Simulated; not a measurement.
The numbers below are computed, except where a source is named.
Excited configurations of Np XVIII: one electron is placed in a higher orbital outside [Xe] 4f14 5d7. The ground configuration is [Xe] 4f14 5d8. Level of theory: scalar-relativistic Kohn-Sham, PBE, spin-polarised, spherical densities, finite nucleus; open shells are filled with parallel spins first (spin-orbit coupling, left out, can overturn this in heavy ions); Fermi nuclear charge, rms radius 5.7436 fm (a radial shooting solver on a logarithmic mesh with Libxc functionals). Excitation = E - E(ground); binding = E(ion) - E, where the ion is the core of charge +18; n* = 18/sqrt(2 binding) in atomic units. These energies are relativistic, and a one-electron ion of charge +18 with no core already has n* below n in this formula (scalar-relativistic equation, point nucleus: 5f 4.999, 6s 5.992, 6p 5.995, 6d 5.998, 6f 5.999, 7s 6.992, 7p 6.995, 7d 6.997, 7f 6.998).

| outer orbital | excitation (eV) | binding (eV) | n* | <r> (bohr) |
|---|---|---|---|---|
| 5f | 115.64 | 298.24 | 3.845 | 0.9369 |
| 6s | 91.039 | 322.84 | 3.695 | 1.179 |
| 6p | 133.70 | 280.18 | 3.967 | 1.304 |
| 6d | 181.93 | 231.95 | 4.360 | 1.473 |
| 6f | 231.46 | 182.42 | 4.916 | 1.722 |
| 7s | 216.11 | 197.76 | 4.721 | 1.898 |
| 7p | 236.79 | 177.09 | 4.989 | 2.068 |
| 7d | 261.42 | 152.46 | 5.377 | 2.301 |
| 7f | 287.91 | 125.97 | 5.916 | 2.633 |

The Delta-SCF ionisation energy is 413.88 eV (NIST Atomic Spectra Database: 408 eV, theoretical). Self-interaction in the functional shifts the binding energies and quantum defects, so they are the method's values and not measured ones. Open shells are spherical and high-spin; term and fine-structure splittings are not resolved. Spin-orbit splitting is averaged out at the scalar-relativistic level.

Time and hardware: 11 timed runs behind this took 0.27 to 0.3 s of wall time each (median 0.28 s), on one thread (processor not recorded).
